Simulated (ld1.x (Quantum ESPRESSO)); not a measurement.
# Logarithmic derivatives: radium (Ra), ultrasoft

| Property | Result |
| --- | --- |
| Element | radium (Ra) |
| Generator | ld1.x (Quantum ESPRESSO) 7.5 |
| Type | ultrasoft |
| Functional | LDA (PZ) |
| Relativity | fully relativistic |
| Frozen core | [Xe] 4f14 5d10 |
| Valence charge | 10 |
| Reference configuration | 6s2 6p6 6d0 7s2 7p0 |
| Partial waves | 6s (bound): rcut 2.10, rcutus 2.45 bohr; 7s (bound): rcut 2.10, rcutus 2.45 bohr; 6p (bound): rcut 2.70, rcutus 3.05 bohr; 7p (bound, empty): rcut 2.70, rcutus 3.05 bohr; 6d (bound, empty): rcut 3.50, rcutus 3.95 bohr; 6d channel at 3.95 Ry: rcut 3.50, rcutus 3.95 bohr; 5f channel at 0.3 Ry: rcut 3.10, rcutus 3.40 bohr |
| Local potential | all-electron potential smoothed inside 1.90 bohr (lloc = -1) |
| Core correction | none |
| Augmentation charge | built from norm-conserving waves at rcut, not smoothed further |

Open shells are filled in proportion to 2j + 1 (rel_dist='average').

The phase is arctan(r·u′/u) with u = r·R(r), unwrapped; energies in Ry, scanned from -5 to 5 Ry. A pole is an energy at which the radial function vanishes at the test radius. The pseudo phase is shifted by a multiple of π to meet the all-electron one at the reference energy, and phase errors are pseudo minus all-electron; the curves can meet again beyond the range given. Levels narrower than the energy grid can be missing from the lists of poles.

```tsv
channel	radius (bohr)	reference energy (Ry)	poles, all-electron	poles, pseudo	unbroken range about the reference energy with phases within 0.05 rad	phase error 1 Ry above the reference energy (rad)
s	4.28	-0.25	-2.57, 0.64, 4.28	-2.65, -2.27, 0.94, 4.62	not even at the reference energy	+0.070
p1/2	4.28	-0.10	-1.51, 1.23	-2.55, -1.60, -0.09, 2.27	not even at the reference energy	+0.194
p3/2	4.28	-0.07	-1.06, 1.61	-1.15, -0.59, 2.35	not even at the reference energy	+0.186
d3/2	4.28	-0.12	0.26, 2.93	0.21, 3.83	not even at the reference energy	+0.050
d5/2	4.28	-0.10	0.32, 3.03	0.27, 3.81	not even at the reference energy	+0.035
f5/2	4.28	0.30	0.36, 2.10	0.28, 2.21, 3.83	not even at the reference energy	+1.459
f7/2	4.28	0.30	0.39, 2.13	0.32, 3.86	not even at the reference energy	+1.565
```

A Bessel basis up to 400 Ry misses an occupied level by 0.72 Ry, so cutoffs and ghosts were not judged. Its overlap operator is not positive definite in a basis up to 400 Ry (lowest eigenvalue p1/2 -0.24, p3/2 -0.17), so the file is unfit for use: the generalised eigenproblem breaks down once the basis is large enough, and its test numbers describe a broken file. The potential misses its own reference levels by up to 1.2 eV, so it is not fit for use.

Phases in the s channel:

```json
{"E (Ry)": "-5.00", "all-electron": "1.460", "pseudo": "4.601"}
{"E (Ry)": "-4.48", "all-electron": "1.453", "pseudo": "4.594"}
{"E (Ry)": "-3.96", "all-electron": "1.444", "pseudo": "4.585"}
{"E (Ry)": "-3.44", "all-electron": "1.433", "pseudo": "4.574"}
{"E (Ry)": "-2.92", "all-electron": "1.416", "pseudo": "4.555"}
{"E (Ry)": "-2.40", "all-electron": "-1.731", "pseudo": "1.397"}
{"E (Ry)": "-1.88", "all-electron": "-1.768", "pseudo": "-1.764"}
{"E (Ry)": "-1.36", "all-electron": "-1.823", "pseudo": "-1.817"}
{"E (Ry)": "-0.84", "all-electron": "-1.959", "pseudo": "-1.934"}
{"E (Ry)": "-0.32", "all-electron": "-2.964", "pseudo": "-2.527"}
{"E (Ry)": "0.20", "all-electron": "-4.537", "pseudo": "-4.380"}
{"E (Ry)": "0.72", "all-electron": "-4.733", "pseudo": "-4.662"}
{"E (Ry)": "1.24", "all-electron": "-4.843", "pseudo": "-4.768"}
{"E (Ry)": "1.76", "all-electron": "-5.031", "pseudo": "-4.870"}
{"E (Ry)": "2.28", "all-electron": "-6.410", "pseudo": "-5.130"}
{"E (Ry)": "2.80", "all-electron": "-7.595", "pseudo": "-7.125"}
{"E (Ry)": "3.32", "all-electron": "-7.752", "pseudo": "-7.671"}
{"E (Ry)": "3.84", "all-electron": "-7.817", "pseudo": "-7.780"}
{"E (Ry)": "4.36", "all-electron": "-7.860", "pseudo": "-7.834"}
{"E (Ry)": "4.88", "all-electron": "-7.898", "pseudo": "-7.873"}
```

The run behind this needed 2.5 s (wall time) on one thread (processor not recorded).
